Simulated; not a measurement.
Reactions of `[CH3][AlH][SiH2]F`.

Gas-phase electronic energies from the program, PBE0-D4/def2-TZVP geometries. CBS: MP2 limit from def2 TZ/QZ plus the TZ coupled-cluster correction, frozen cores. This one scheme is used for every species. For Ge outer-core shells are correlated without core-valence functions, which leaves a few kJ/mol of doubt a bond. Scalar relativity is left out up to krypton. Each species was taken in one conformer, which may not be the lowest.

Task: Order these by ΔE at CCSD(T)/CBS, lowest first. (An estimate is asked.)
A. `[CH3][AlH][SiH2]F` + `O[SiH](O)F` → `O[SiH](F)O[SiH2]F` + `[CH3][AlH2]`
B. `[CH3][AlH][SiH2]F` + `C[SiH2]N` → `[CH3][AlH][NH][SiH2]C` + `F[SiH3]`
C. `[CH3][AlH][SiH2]F` + `C[NH][GeH3]` → `C[N]([GeH3])[SiH2]F` + `[CH3][AlH2]`
D. `[CH3][AlH][SiH2]F` + `BC(=C)O` → `BC(=C)O[SiH2]F` + `[CH3][AlH2]`

Result: A (-32.4 kcal/mol), B (-29.0 kcal/mol), D (-25.4 kcal/mol), C (-22.3 kcal/mol).

Largest T1 diagnostic: 0.013, for `BC(=C)O`.

Wall-clock times of runs on species here: PBE0-D4/def2-TZVP vibrational analysis (10 runs), 7.5 s to 6.5 min each. They ran on 2 to 4 threads of various AMD EPYC, Arm Neoverse and Intel Xeon processors (where recorded), plus one NVIDIA H100 GPU for one of the runs. Some shared hosts and GPUs; development build.
